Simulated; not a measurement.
Species: Am3+. Configuration: [Hg] 5f6 6p5.5 6d0.5 (fractional occupations, a model configuration).

Method: Dirac Kohn-Sham, LDA (Slater exchange, Perdew-Wang correlation), spin-unpolarised, spherical densities, finite nucleus; open shells are shared between the two j in proportion to 2j + 1; Fermi nuclear charge, rms radius 5.9048 fm; computed with a radial shooting solver on a logarithmic mesh with Libxc functionals.

Energy parts (eV):
total: -829376.11
kinetic: 1031994.44
electron-nucleus: -2153502.56
Hartree: 305520.97
exchange-correlation: -13388.95

Orbitals (lengths in bohr, moments of r in powers of bohr; r(max) is where P^2 peaks; r(90%) holds 90 % of the orbital's charge):
[
 {"orbital": "1s1/2", "occ.": "2", "eigenvalue (eV)": "-125016.4", "r(max)": "0.007671", "<r^2>": "0.0002394", "r(90%)": "0.0242", "<r^4>": "1.656e-07"},
 {"orbital": "2s1/2", "occ.": "2", "eigenvalue (eV)": "-23663.11", "r(max)": "0.04625", "<r^2>": "0.003506", "r(90%)": "0.0854", "<r^4>": "0.00002208"},
 {"orbital": "2p1/2", "occ.": "2", "eigenvalue (eV)": "-22879.84", "r(max)": "0.03266", "<r^2>": "0.002393", "r(90%)": "0.0737", "<r^4>": "0.00001246"},
 {"orbital": "2p3/2", "occ.": "4", "eigenvalue (eV)": "-18390.42", "r(max)": "0.04200", "<r^2>": "0.003554", "r(90%)": "0.0878", "<r^4>": "0.00002485"},
 {"orbital": "3s1/2", "occ.": "2", "eigenvalue (eV)": "-6056.112", "r(max)": "0.1308", "<r^2>": "0.02270", "r(90%)": "0.207", "<r^4>": "0.0007842"},
 {"orbital": "3p1/2", "occ.": "2", "eigenvalue (eV)": "-5691.530", "r(max)": "0.1207", "<r^2>": "0.02029", "r(90%)": "0.199", "<r^4>": "0.0006590"},
 {"orbital": "3p3/2", "occ.": "4", "eigenvalue (eV)": "-4648.569", "r(max)": "0.1392", "<r^2>": "0.02637", "r(90%)": "0.226", "<r^4>": "0.001089"},
 {"orbital": "3d3/2", "occ.": "4", "eigenvalue (eV)": "-4064.031", "r(max)": "0.1067", "<r^2>": "0.01970", "r(90%)": "0.201", "<r^4>": "0.0006828"},
 {"orbital": "3d5/2", "occ.": "6", "eigenvalue (eV)": "-3856.072", "r(max)": "0.1115", "<r^2>": "0.02131", "r(90%)": "0.209", "<r^4>": "0.0007868"},
 {"orbital": "4s1/2", "occ.": "2", "eigenvalue (eV)": "-1591.893", "r(max)": "0.2904", "<r^2>": "0.1046", "r(90%)": "0.436", "<r^4>": "0.01567"},
 {"orbital": "4p1/2", "occ.": "2", "eigenvalue (eV)": "-1424.620", "r(max)": "0.2858", "<r^2>": "0.1037", "r(90%)": "0.437", "<r^4>": "0.01577"},
 {"orbital": "4p3/2", "occ.": "4", "eigenvalue (eV)": "-1148.026", "r(max)": "0.3214", "<r^2>": "0.1306", "r(90%)": "0.490", "<r^4>": "0.02481"},
 {"orbital": "4d3/2", "occ.": "4", "eigenvalue (eV)": "-879.9340", "r(max)": "0.3085", "<r^2>": "0.1288", "r(90%)": "0.495", "<r^4>": "0.02551"},
 {"orbital": "4d5/2", "occ.": "6", "eigenvalue (eV)": "-829.5768", "r(max)": "0.3186", "<r^2>": "0.1372", "r(90%)": "0.510", "<r^4>": "0.02884"},
 {"orbital": "4f5/2", "occ.": "6", "eigenvalue (eV)": "-476.3359", "r(max)": "0.2685", "<r^2>": "0.1282", "r(90%)": "0.512", "<r^4>": "0.02901"},
 {"orbital": "4f7/2", "occ.": "8", "eigenvalue (eV)": "-462.8465", "r(max)": "0.2729", "<r^2>": "0.1322", "r(90%)": "0.519", "<r^4>": "0.03077"},
 {"orbital": "5s1/2", "occ.": "2", "eigenvalue (eV)": "-380.5956", "r(max)": "0.5976", "<r^2>": "0.4391", "r(90%)": "0.884", "<r^4>": "0.2699"},
 {"orbital": "5p1/2", "occ.": "2", "eigenvalue (eV)": "-313.6107", "r(max)": "0.6123", "<r^2>": "0.4727", "r(90%)": "0.923", "<r^4>": "0.3183"},
 {"orbital": "5p3/2", "occ.": "4", "eigenvalue (eV)": "-245.0613", "r(max)": "0.6851", "<r^2>": "0.5959", "r(90%)": "1.04", "<r^4>": "0.5067"},
 {"orbital": "5d3/2", "occ.": "4", "eigenvalue (eV)": "-146.3246", "r(max)": "0.7340", "<r^2>": "0.7400", "r(90%)": "1.17", "<r^4>": "0.8240"},
 {"orbital": "5d5/2", "occ.": "6", "eigenvalue (eV)": "-136.0893", "r(max)": "0.7575", "<r^2>": "0.7919", "r(90%)": "1.21", "<r^4>": "0.9456"},
 {"orbital": "5f5/2", "occ.": "2.57143", "eigenvalue (eV)": "-31.5193", "r(max)": "0.9392", "<r^2>": "1.799", "r(90%)": "1.94", "<r^4>": "6.410"},
 {"orbital": "5f7/2", "occ.": "3.42857", "eigenvalue (eV)": "-30.2221", "r(max)": "0.9575", "<r^2>": "1.896", "r(90%)": "2.00", "<r^4>": "7.166"},
 {"orbital": "6s1/2", "occ.": "2", "eigenvalue (eV)": "-78.7045", "r(max)": "1.259", "<r^2>": "2.090", "r(90%)": "1.94", "<r^4>": "6.227"},
 {"orbital": "6p1/2", "occ.": "1.83333", "eigenvalue (eV)": "-58.6881", "r(max)": "1.365", "<r^2>": "2.570", "r(90%)": "2.17", "<r^4>": "9.655"},
 {"orbital": "6p3/2", "occ.": "3.66667", "eigenvalue (eV)": "-47.0707", "r(max)": "1.559", "<r^2>": "3.384", "r(90%)": "2.49", "<r^4>": "16.74"},
 {"orbital": "6d3/2", "occ.": "0.2", "eigenvalue (eV)": "-24.4007", "r(max)": "2.024", "<r^2>": "6.270", "r(90%)": "3.46", "<r^4>": "60.51"},
 {"orbital": "6d5/2", "occ.": "0.3", "eigenvalue (eV)": "-23.4059", "r(max)": "2.104", "<r^2>": "6.733", "r(90%)": "3.58", "<r^4>": "69.50"},
 {"orbital": "6f5/2", "occ.": "0", "eigenvalue (eV)": "-9.3177", "r(max)": "4.205", "<r^2>": "25.87", "r(90%)": "7.02", "<r^4>": "1013"},
 {"orbital": "6f7/2", "occ.": "0", "eigenvalue (eV)": "-9.2446", "r(max)": "4.260", "<r^2>": "26.41", "r(90%)": "7.09", "<r^4>": "1053"},
 {"orbital": "7s1/2", "occ.": "0", "eigenvalue (eV)": "-23.5092", "r(max)": "2.866", "<r^2>": "10.57", "r(90%)": "4.34", "<r^4>": "155.5"},
 {"orbital": "7p1/2", "occ.": "0", "eigenvalue (eV)": "-18.4848", "r(max)": "3.269", "<r^2>": "13.85", "r(90%)": "4.99", "<r^4>": "269.1"},
 {"orbital": "7p3/2", "occ.": "0", "eigenvalue (eV)": "-16.2910", "r(max)": "3.678", "<r^2>": "17.16", "r(90%)": "5.54", "<r^4>": "410.4"},
 {"orbital": "7d3/2", "occ.": "0", "eigenvalue (eV)": "-10.3152", "r(max)": "5.071", "<r^2>": "31.96", "r(90%)": "7.59", "<r^4>": "1436"},
 {"orbital": "7d5/2", "occ.": "0", "eigenvalue (eV)": "-10.0728", "r(max)": "5.212", "<r^2>": "33.54", "r(90%)": "7.77", "<r^4>": "1578"}
]

The highest occupied level is 6d5/2 at -23.406 eV. The configuration is held as typed, so some empty levels lie below it. The electron density at the nucleus is 7.848e+06 e/bohr^3. The density falls to 0.001 e/bohr^3 at r = 3.62 bohr. Summed over all electrons, <r^2> = 52.15 bohr^2, which gives a Langevin (diamagnetic) susceptibility term of -41.3 x 10^-6 cm^3/mol.

Run time: the run behind this took 0.23 s of wall time on one thread (processor not recorded).
